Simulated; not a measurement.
The numbers below are computed, except where a source is named.
Correlation energies from several functionals, in hartree. Species: No23+ [Xe] 4f14 5d10 6s1; Cs4+ [Kr] 4d10 5s2 5p3; Pb3+ [Xe] 4f14 5d10 6s1. Code: a radial shooting solver on a logarithmic mesh with Libxc functionals. Model: non-relativistic Kohn-Sham, LDA (Slater exchange, Perdew-Wang correlation), spin-polarised, spherical densities, point nucleus. Every spin shell is full or empty, so the densities are truly spherical. Functionals are evaluated on that one density, not self-consistently.

| functional | No23+ | Cs4+ | Pb3+ |
|---|---|---|---|
| PW92 | -9.3109 | -5.0574 | -8.4089 |
| VWN5 | -9.3456 | -5.0798 | -8.4433 |
| PZ | -9.3300 | -5.0543 | -8.4157 |
| Wigner | -4.3467 | -2.6855 | -4.2863 |
| PBEsol | -5.9660 | -3.1777 | -5.5336 |
| OP (B88) | -4.5356 | -2.5671 | -4.2829 |
| TPSS | -5.3314 | -2.8083 | -4.9449 |
| revTPSS | -5.3603 | -2.8386 | -4.9830 |
| SCAN | -5.3377 | -2.8076 | -4.9684 |
| B95 | -6.9461 | -3.4710 | -6.1607 |
| Tao-Mo | -5.2323 | -2.7171 | -4.8406 |

Timing: 3 timed runs behind this took 0.23 to 0.31 s of wall time each, on one thread (processor not recorded).
